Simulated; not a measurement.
This geometry of C2H2ClSi (6 atoms, charge 0, multiplicity 2) is a first-order saddle point.

Theory: UKS PBE0/def2-SVP.

```xyz
6
Properties=species:S:1:pos:R:3
C 0.742 0.660 -1.545
C 0.280 0.248 -0.487
Si -0.375 -0.334 1.049
Cl -1.737 -1.865 1.045
H 1.145 1.023 -2.474
H -0.012 0.205 2.366
```

Problem. Which two structures does it join? (They come from a converged band through this point; their orientation in space is the band's.)

Solution. No bond is made or broken. The height of Si3 over the plane of its neighbours goes from 0.56 to -0.56 Å. The two ends are copies of one structure, up to a mirror image or an exchange of like atoms. The height can change sign by an inversion or by a turn that exchanges like atoms.

Image 0:

```xyz
6
Properties=species:S:1:pos:R:3
C 0.721 0.649 -1.503
C 0.342 0.170 -0.447
Si -0.061 -0.635 1.128
Cl -1.831 -1.695 0.984
H 1.044 1.081 -2.435
H -0.172 0.367 2.226
```

Image 6:

```xyz
6
Properties=species:S:1:pos:R:3
C 0.731 0.640 -1.501
C 0.197 0.306 -0.456
Si -0.709 -0.045 1.076
Cl -1.589 -1.915 1.001
H 1.211 0.923 -2.422
H 0.201 0.027 2.255
```

Problem. How far does it lie above each of them?

Solution. 0.40 eV above the first and 0.40 eV above the second. This is the barrier of this one path; another mechanism may lie lower.

Time of the run: 2.5 min on 1 thread of Intel(R) Xeon(R) Processor @ 2.70GHz (shared host), peak memory 0.2 GiB.
